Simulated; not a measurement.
Species: Mg. Configuration: [Ne] 3s2 (the NIST ground configuration). All-electron calculation, non-relativistic Kohn-Sham, exchange-only B88, spin-polarised, spherical densities, point nucleus. Program: a radial shooting solver on a logarithmic mesh with Libxc functionals.

Unscreened Slater integrals over Kohn-Sham orbitals (eV). They are taken over the spin-up orbitals.

\begin{tabular}{lr}
integral & value \\ \hline
F0(3s,3s) & 7.6995 \\
F0(3s,2p) & 10.403 \\
G1(3s,2p) & 0.54964 \\
F0(3s,2s) & 10.386 \\
G0(3s,2s) & 0.42505 \\
F0(3s,1s) & 11.032 \\
G0(3s,1s) & 0.17931 \\
F0(2p,2p) & 36.515 \\
F2(2p,2p) & 16.463 \\
F0(2p,2s) & 35.745 \\
G1(2p,2s) & 21.443 \\
F0(2p,1s) & 52.345 \\
G1(2p,1s) & 6.4615 \\
F0(2s,2s) & 35.362 \\
F0(2s,1s) & 50.264 \\
G0(2s,1s) & 3.8373 \\
F0(1s,1s) & 195.67 \\
\end{tabular}

Run time: the run behind this took 0.13 s on one thread (processor not recorded).
